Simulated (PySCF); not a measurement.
## Electric field gradients of `[O+]#[C-]->[W](<-[C-]#[O+])(<-[C-]#[O+])(<-[C-]#[O+])(<-[C-]#[O+])<-[C-]#[O+]`, C6O6W

Bonds: W1-C2 2.010 Å, W1-C4 2.010 Å, W1-C6 2.011 Å, W1-C8 2.010 Å, W1-C10 2.010 Å, W1-C12 2.010 Å, C2-O3 1.137 Å, C4-O5 1.137 Å, C6-O7 1.137 Å, C8-O9 1.137 Å, C10-O11 1.137 Å, C12-O13 1.137 Å.

[PySCF 2.14.0: field gradients with picture change; PBE/pcJ-1 (dyall-v2z on W), 2c X2C, spin–orbit coupling included (SNSO), no solvent, Gaussian nuclear model, GFN2-xTB geometry] The geometry comes from tight binding, so the shape of the complex may be an artefact.

Quadrupole moments (barn): 17O -0.02558.

Give Vzz, the asymmetry η and eQq/h.

## Answers


```
nucleus                atoms  Vzz (au)     η  eQq/h (MHz)
    17O  O3/O5/O7/O9/O11/O13    -0.259  0.00         1.55
```

The PBE/pcJ-1 W:dyall-v2z NMR shielding run behind this (13 atoms in its input) took 3.2 min on 2 threads of Intel Xeon 6975P-C, with a peak memory of 3.5 GiB. The host was shared, so the time is rough.
